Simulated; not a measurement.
Computed with an electronic-structure code on PBE0-D4/def2-TZVP structures; ΔE is electronic, products minus reactants. CBS: MP2 limit from def2 TZ/QZ plus the TZ coupled-cluster correction, frozen cores. DFT in def2-TZVPP. B3LYP here is the variant with VWN-RPA as its local correlation; programs differ in this. For Ge outer-core shells are correlated without core-valence functions, which leaves a few kJ/mol of doubt a bond. Scalar relativity is left out up to krypton. One conformer a species, not always the lowest.

Consider the formal exchange of groups at the Al–C bond: `CC[CH2][AlH][F]` + `C[B](Cl)[GeH3]` → `C[B]([GeH3])[AlH][F]` + `CCCCl`.

Question: Is it downhill or uphill in electronic energy at CCSD(T)/CBS, and by how much? (An estimate is asked.)

Answer: The calculation gave: Uphill: ΔE = +172.7 kJ/mol.

Question: What do these levels give: PBE-D4, r2SCAN-D4, PBE0-D4, B3LYP-D4, ωB97M-V, PBE, r2SCAN, B3LYP, SCS-MP2/def2-TZVPP, CCSD/def2-TZVPP, HF/CBS(def2), MP2/CBS(def2)? (Estimate.)

Answer: The calculation gave: PBE-D4 167.0, r2SCAN-D4 176.8, PBE0-D4 169.5, B3LYP-D4 171.5, ωB97M-V 178.6, PBE 167.4, r2SCAN 177.0, B3LYP 172.2, SCS-MP2/def2-TZVPP 178.3, CCSD/def2-TZVPP 173.5, HF/CBS(def2) 170.5, MP2/CBS(def2) 183.5 kJ/mol.

Largest T1 diagnostic among the species: 0.013.

In def2-TZVPP, CCSD(T) changes the Hartree–Fock value by +3.3 kJ/mol (the triples alone add +0.6 kJ/mol) and MP2 changes it by +14.1 kJ/mol.

Wall times of runs on species here (10 to 13 atoms): PBE-D4/def2-TZVPP single point (4 runs), 2.5 to 3.9 s each; r2SCAN-D4/def2-TZVPP single point (4 runs), 4.7 to 9 s each; wB97M-V/def2-TZVPP single point (4 runs), 12 to 20 s each; CCSD(T)/def2-TZVPP single point (4 runs), 2.3 to 7.6 min each. They ran on 2 to 4 threads of Arm Neoverse V1. The hosts were shared, so the times are rough. The program was a development build.
